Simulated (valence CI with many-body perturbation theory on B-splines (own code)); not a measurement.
**E1 transitions of Lr LXXII**

Level of theory: configuration interaction combined with many-body perturbation theory (CI+MBPT): four valence electrons over a frozen Dirac-Fock core [Ar] 3d10, radial functions for each j: 11 s, 11 p, 9 d, 7 f, 5 g, 2 h, 1 i, with the one-electron correlation potential Σ1, the two-electron term Σ2, the three-electron term Σ3, Breit, model QED; selected CI, second order for the rest (own B-spline code, finite nucleus).

The last digits are not significant, and no measured levels were compared; by estimate large intervals hold to a few tenths of a per cent, small ones and those within an open d or f shell to about a per cent.

Lines 201 to 250 of 251 in falling wavelength, among levels below 1800.7 eV, chosen from the strongest by gf and those to the six lowest levels. Wavelengths and rates use the calculated energies. Electric multipoles are in the length gauge, E1 and E2 with the static RPA response of the core. Weak lines are less certain than strong ones. Lines between different terms over intervals too small for the method are left out, as are lines whose strength nearly cancels. The highest levels of a list are the least certain.

Levels are named by their leading jj configuration (3d3/2^4 stands for four electrons in 3d with j = 3/2), which in mixed levels can hold well under half, so a name can repeat and another be missing. Letters in brackets count levels of one name in rising energy.

```tsv
λ vac (Å)	Upper	Lower	A (s⁻¹)	S (a.u.) with core polarisation	S without
14.30	(4s^2 4p3/2 4d3/2) J=1	(4s^2 4p1/2 4p3/2) J=1	1.59e+13	6.88e-02	7.20e-02
14.29	(4s 4p1/2 4p3/2 4d3/2) J=0 [b]	(4s 4p1/2^2 4p3/2) J=1	1.76e+13	2.53e-02	2.65e-02
14.27	(4s^2 4p1/2 4d3/2) J=1	(4s^2 4p1/2^2) J=0	2.41e+13	1.04e-01	1.09e-01
14.17	(4s 4p1/2 4p3/2 4d5/2) J=2 [a]	(4s^2 4p1/2 4d3/2) J=2	4.56e+10	3.20e-04	3.36e-04
14.11	(4s^2 4d3/2^2) J=2	(4s^2 4p1/2 4d3/2) J=2	1.54e+13	1.07e-01	1.12e-01
14.03	(4s 4p1/2 4p3/2 4d5/2) J=3 [a]	(4s^2 4p1/2 4d3/2) J=2	3.24e+08	3.09e-06	3.25e-06
14.00	(4s 4p1/2 4p3/2 4d3/2) J=1 [d]	(4s 4p1/2^2 4p3/2) J=2	1.21e+11	4.93e-04	5.17e-04
13.97	(4s 4p1/2^2 4f7/2) J=3	(4s^2 4p1/2 4p3/2) J=2	4.20e+09	3.96e-05	4.14e-05
13.96	(4s 4p1/2 4p3/2 4d3/2) J=2 [d]	(4s 4p1/2^2 4p3/2) J=2	8.61e+11	5.77e-03	6.05e-03
13.93	(4s 4p1/2 4p3/2 4d5/2) J=3 [b]	(4s^2 4p1/2 4d3/2) J=2	1.37e+09	1.28e-05	1.34e-05
13.90	(4s 4p1/2 4p3/2 4d5/2) J=1 [a]	(4s^2 4p1/2 4d3/2) J=2	5.61e+10	2.23e-04	2.33e-04
13.83	(4s 4p1/2 4p3/2 4d5/2) J=2 [b]	(4s^2 4p1/2 4d3/2) J=2	7.09e+11	4.63e-03	4.85e-03
13.76	(4s 4p1/2 4p3/2 4d5/2) J=3 [c]	(4s^2 4p1/2 4d3/2) J=2	1.56e+09	1.40e-05	1.47e-05
13.69	(4s 4p1/2 4p3/2 4d5/2) J=1 [b]	(4s^2 4p1/2 4d3/2) J=2	2.82e+09	1.07e-05	1.10e-05
13.54	(4s 4p1/2 4p3/2 4d5/2) J=1 [c]	(4s^2 4p1/2 4d3/2) J=2	9.50e+09	3.49e-05	3.63e-05
13.51	(4s 4p1/2 4p3/2 4d5/2) J=2 [c]	(4s^2 4p1/2 4d3/2) J=2	6.20e+09	3.77e-05	3.94e-05
13.48	(4s 4p1/2 4p3/2 4d5/2) J=3 [d]	(4s^2 4p1/2 4d3/2) J=2	4.22e+09	3.57e-05	3.75e-05
13.44	(4s 4p1/2 4p3/2 4d5/2) J=2 [d]	(4s^2 4p1/2 4d3/2) J=2	4.12e+08	2.47e-06	2.58e-06
13.34	(4s 4p1/2 4p3/2 4d5/2) J=2 [a]	(4s 4p1/2^2 4p3/2) J=1	1.28e+10	7.50e-05	7.83e-05
13.28	(4s^2 4d3/2^2) J=2	(4s 4p1/2^2 4p3/2) J=1	2.37e+09	1.37e-05	1.45e-05
13.10	(4s 4p1/2 4p3/2 4d5/2) J=1 [a]	(4s 4p1/2^2 4p3/2) J=1	3.51e+11	1.17e-03	1.22e-03
13.07	(4s^2 4d3/2^2) J=0	(4s 4p1/2^2 4p3/2) J=1	5.53e+09	6.09e-06	6.34e-06
13.04	(4s 4p1/2 4p3/2 4d5/2) J=2 [b]	(4s 4p1/2^2 4p3/2) J=1	1.93e+11	1.05e-03	1.10e-03
13.02	(4s 4p1/2 4p3/2 4d5/2) J=2 [a]	(4s 4p1/2^2 4p3/2) J=2	9.47e+10	5.17e-04	5.40e-04
12.97	(4s^2 4d3/2^2) J=2	(4s 4p1/2^2 4p3/2) J=2	1.19e+09	6.41e-06	6.72e-06
12.91	(4s 4p1/2 4p3/2 4d5/2) J=3 [a]	(4s 4p1/2^2 4p3/2) J=2	2.06e+11	1.53e-03	1.60e-03
12.91	(4s 4p1/2 4p3/2 4d5/2) J=1 [b]	(4s 4p1/2^2 4p3/2) J=1	6.63e+10	2.11e-04	2.21e-04
12.88	(4s^2 4p3/2 4d5/2) J=2	(4s^2 4p1/2 4p3/2) J=2	2.53e+10	1.34e-04	1.40e-04
12.82	(4s 4p1/2 4p3/2 4d5/2) J=3 [b]	(4s 4p1/2^2 4p3/2) J=2	8.94e+10	6.50e-04	6.82e-04
12.80	(4s^2 4p3/2 4d5/2) J=2	(4s^2 4p1/2 4p3/2) J=1	8.29e+09	4.29e-05	4.50e-05
12.79	(4s 4p1/2 4p3/2 4d5/2) J=1 [a]	(4s 4p1/2^2 4p3/2) J=2	7.31e+09	2.27e-05	2.39e-05
12.78	(4s 4p1/2 4p3/2 4d5/2) J=1 [c]	(4s 4p1/2^2 4p3/2) J=1	6.77e+09	2.09e-05	2.20e-05
12.77	(4s 4p1/2 4p3/2 4d5/2) J=0	(4s 4p1/2^2 4p3/2) J=1	9.76e+11	1.00e-03	1.05e-03
12.75	(4s 4p1/2 4p3/2 4d5/2) J=2 [c]	(4s 4p1/2^2 4p3/2) J=1	1.97e+09	1.01e-05	1.05e-05
12.74	(4s 4p1/2 4p3/2 4d5/2) J=2 [b]	(4s 4p1/2^2 4p3/2) J=2	1.48e+11	7.57e-04	7.92e-04
12.69	(4s 4p1/2 4p3/2 4d5/2) J=2 [d]	(4s 4p1/2^2 4p3/2) J=1	1.03e+11	5.22e-04	5.46e-04
12.67	(4s 4p1/2 4p3/2 4d5/2) J=3 [c]	(4s 4p1/2^2 4p3/2) J=2	1.78e+11	1.25e-03	1.31e-03
12.65	(4s^2 4p3/2 4d5/2) J=3	(4s^2 4p1/2 4p3/2) J=2	1.13e+10	7.90e-05	8.31e-05
12.61	(4s 4p1/2 4p3/2 4d5/2) J=1 [b]	(4s 4p1/2^2 4p3/2) J=2	1.03e+11	3.06e-04	3.20e-04
12.58	(4s^2 4p3/2 4d5/2) J=1	(4s^2 4p1/2 4p3/2) J=2	7.44e+10	2.19e-04	2.28e-04
12.49	(4s^2 4p3/2 4d5/2) J=1	(4s^2 4p1/2 4p3/2) J=1	1.63e+10	4.71e-05	4.93e-05
12.49	(4s 4p1/2 4p3/2 4d5/2) J=1 [c]	(4s 4p1/2^2 4p3/2) J=2	1.04e+10	3.00e-05	3.10e-05
12.46	(4s 4p1/2 4p3/2 4d5/2) J=2 [c]	(4s 4p1/2^2 4p3/2) J=2	1.02e+10	4.88e-05	5.10e-05
12.44	(4s 4p1/2 4p3/2 4d5/2) J=3 [d]	(4s 4p1/2^2 4p3/2) J=2	4.89e+10	3.25e-04	3.41e-04
12.41	(4s 4p1/2 4p3/2 4d5/2) J=2 [d]	(4s 4p1/2^2 4p3/2) J=2	1.85e+11	8.71e-04	9.13e-04
10.20	(4p1/2^2 4p3/2 4d3/2) J=2	(4s^2 4p1/2 4p3/2) J=2	1.92e+09	5.04e-06	5.36e-06
10.15	(4p1/2^2 4p3/2 4d3/2) J=2	(4s^2 4p1/2 4p3/2) J=1	4.04e+09	1.04e-05	1.11e-05
9.072	(4s 4p1/2 4p3/2^2) J=1 [a]	(4s^2 4p1/2^2) J=0	4.16e+09	4.60e-06	4.77e-06
9.046	(4s 4p1/2 4p3/2^2) J=1 [b]	(4s^2 4p1/2^2) J=0	6.73e+09	7.37e-06	7.62e-06
8.580	(4s^2 4p3/2 4d3/2) J=1	(4s^2 4p1/2^2) J=0	4.94e+07	4.62e-08	5.18e-08
```

Time and hardware: the run behind this took 3.2 min of wall time on one thread of Arm Neoverse V2. The host was shared, so the time is rough.
